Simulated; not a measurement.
The numbers below are computed, except where a source is named.
Ionisation ladder of hassium, from Hs11+ to Hs14+. Each ion is in the ground configuration listed by NIST, and IE = E(next ion) - E(this ion). Level of theory: scalar-relativistic Kohn-Sham, PBE, spin-polarised, spherical densities, finite nucleus; open shells are filled with parallel spins first (spin-orbit coupling, left out, can overturn this in heavy ions); Fermi nuclear charge, rms radius 5.97 fm (estimated from 0.836 A^(1/3) + 0.57 fm) (a radial shooting solver on a logarithmic mesh with Libxc functionals).

species  configuration  E (hartree)  IE, Delta-SCF (eV)  <r> HOMO (bohr)  IE, NIST (eV)    kind  error (eV)
Hs11+        [Rn] 5f11  -42490.9874              235.15             1.16            227  theory        +8.1
Hs12+        [Rn] 5f10  -42482.3459              261.63             1.14            258  theory        +3.6
Hs13+         [Rn] 5f9  -42472.7310              288.76             1.12            285  theory        +3.8
Hs14+         [Rn] 5f8  -42462.1191              316.51             1.10            314  theory        +2.5

Reference values: NIST Atomic Spectra Database (exp. = measured, semi-emp. = semi-empirical, theory = theoretical value adopted there). The ionisation energy per charge of the ion left behind rises most, in proportion, at Hs12+ ([Rn] 5f10), from 19.596 to 20.126 eV. Open shells are spherical and high-spin; term and fine-structure splittings are not resolved. Spin-orbit splitting is averaged out at the scalar-relativistic level.

Run times: 5 timed runs behind this needed 0.33 to 3.8 s of wall time each (median 0.34 s), on one thread (processor not recorded).
